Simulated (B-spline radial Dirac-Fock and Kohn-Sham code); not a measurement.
# Magnetic form factor of the 5f shell of No

System: neutral nobelium, [Rn] 5f13 6d1 7s2 (an excited configuration).

Model: configuration-average Dirac-Fock orbitals. Program: a B-spline atomic structure program. ⟨j_K⟩ is the integral of the 5f radial density with the spherical Bessel function j_K(4πsr), s = sin θ/λ.

| s (Å⁻¹) | ⟨j0⟩ | ⟨j2⟩ | ⟨j4⟩ | ⟨j6⟩ |
| --- | --- | --- | --- | --- |
| 0 | 1.0000 | 0.0000 | 0.0000 | 0.0000 |
| 0.05 | 0.9778 | 0.0088 | 0.0000 | 0.0000 |
| 0.1 | 0.9146 | 0.0334 | 0.0006 | 0.0000 |
| 0.15 | 0.8199 | 0.0683 | 0.0026 | 0.0001 |
| 0.2 | 0.7060 | 0.1073 | 0.0071 | 0.0004 |
| 0.25 | 0.5849 | 0.1444 | 0.0144 | 0.0012 |
| 0.3 | 0.4664 | 0.1753 | 0.0245 | 0.0027 |
| 0.35 | 0.3576 | 0.1977 | 0.0365 | 0.0052 |
| 0.4 | 0.2624 | 0.2108 | 0.0495 | 0.0086 |
| 0.45 | 0.1828 | 0.2150 | 0.0627 | 0.0131 |
| 0.5 | 0.1187 | 0.2114 | 0.0750 | 0.0182 |
| 0.6 | 0.0328 | 0.1873 | 0.0948 | 0.0301 |
| 0.7 | -0.0090 | 0.1505 | 0.1061 | 0.0422 |
| 0.8 | -0.0218 | 0.1108 | 0.1086 | 0.0529 |
| 0.9 | -0.0185 | 0.0747 | 0.1037 | 0.0610 |
| 1 | -0.0079 | 0.0453 | 0.0935 | 0.0659 |
| 1.1 | 0.0042 | 0.0235 | 0.0802 | 0.0677 |
| 1.2 | 0.0147 | 0.0089 | 0.0658 | 0.0666 |
| 1.4 | 0.0267 | -0.0037 | 0.0386 | 0.0580 |
| 1.6 | 0.0277 | -0.0031 | 0.0182 | 0.0449 |

Radial moments of the shell: ⟨r²⟩ = 1.224, ⟨r⁴⟩ = 3.120, ⟨r⁶⟩ = 16.27 in powers of bohr.

Values without a named source are computed, but for edge energies of neutral atoms, which are taken from tables.
